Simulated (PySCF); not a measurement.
# Ionisation energy of Db⁶⁰⁺ by level of theory

Db⁶⁰⁺ [Kr] 4d9 (2D) → Db⁶¹⁺ [Kr] 4d8 (3F), as a difference of total energies. Computed with PySCF 2.14 in an even-tempered Gaussian basis (18 s from 9.2 bohr⁻², ratio 2.5; 14 p from 12 bohr⁻², ratio 2.5; 8 d from 12 bohr⁻², ratio 2.5; 4 f from 57 bohr⁻², ratio 2.7; 3 g from 86 bohr⁻², ratio 2.7), with scalar relativity by spin-free X2C-1e. The calculations carry no spin-orbit coupling.

```csv
method,ionisation energy (eV)
UHF,4101.9
BP86,4103.6
M06-2X,4105.6
```

Spin-orbit coupling is strong in these open shells (close to jj coupling). The scalar numbers leave it out and a first-order estimate fails, so it can dominate the gap to the real levels.

Breit and QED terms and the two-electron picture change are absent.

For comparison: 4057 ± 10 eV (theoretical estimate listed by NIST; NIST Atomic Spectra Database, ionization energies).
